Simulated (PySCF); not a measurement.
Th⁵⁰⁺ (thorium, charge +50): UHF calculation

Configuration: [Kr] 4d4, high-spin 5D determinant. Calculation: PySCF 2.14, in an even-tempered Gaussian basis (18 s from 6.6 bohr⁻², ratio 2.5; 14 p from 8.6 bohr⁻², ratio 2.5; 8 d from 8.6 bohr⁻², ratio 2.5; 4 f from 37 bohr⁻², ratio 2.7; 3 g from 55 bohr⁻², ratio 2.7); scalar relativity by spin-free X2C-1e.

```json
{
  "Total energy": "-24657.635596 hartree",
  "One-electron energy": "-29311.1324 hartree",
  "Hartree (Coulomb) energy": "5011.7250 hartree",
  "Exchange energy": "-358.2282 hartree",
  "⟨S²⟩": "6.0002",
  "⟨L²⟩": "6.002",
  "Sum of ⟨r⟩": "6.898 bohr",
  "Sum of ⟨r²⟩": "1.862 bohr²",
  "Traceless quadrupole moment −½Σ⟨3z² − r²⟩ along its main axis": "-0.0323 e·bohr²"
}
```

```
shell  electrons  mean orbital energy (hartree)  spread (hartree)  rms radius, mean of both spins (bohr)
 1s α          1                    -4147.23075                 0                                 0.0158
 1s β          1                    -4147.21906                 0                                 0.0158
 2s α          1                     -851.54139                 0                                 0.0639
 2s β          1                     -851.11250                 0                                 0.0639
 2p α          3                     -732.81794           0.02593                                 0.0599
 2p β          3                     -732.35570           0.11279                                 0.0599
 3s α          1                     -283.47333                 0                                  0.161
 3s β          1                     -283.27756                 0                                  0.161
 3p α          3                     -249.48588           0.11368                                  0.165
 3p β          3                     -249.25577           0.17721                                  0.165
 3d α          5                     -217.46782           0.30163                                  0.151
 3d β          5                     -217.00275           0.20794                                  0.151
 4s α          1                     -129.98354                 0                                  0.326
 4s β          1                     -128.84893                 0                                  0.326
 4p α          3                     -117.24653           0.16114                                  0.344
 4p β          3                     -115.92064           0.24552                                  0.344
 4d α          4                     -104.46292           0.21361                                  0.342
```

Spin-orbit coupling is strong in this species (close to jj coupling), so the high-spin LS determinant is a model state, not a physical level.

Densities and radii are taken from the X2C orbitals without a picture-change correction, which distorts them close to the nucleus.

Spin-orbit constants ζ (cm⁻¹) from the X2C one-electron operator on these orbitals: bare nucleus, nucleus screened by l(l+1)(2l+1)/3 electrons, and screened by the Breit-Pauli mean field of the electrons.

```tsv
shell	bare	screened nucleus	mean field
2p	16470000	16100000	15990000
3p	3926000	3839000	3814000
3d	597400	531100	519400
4p	1272000	1244000	1236000
4d	189200	168200	164900
```

To first order the Landé constant is A = 41220 cm⁻¹, so the lowest level has J = 0 and lies 30.7 eV below the centre of the term. This holds in LS coupling only, and this species is close to jj coupling.
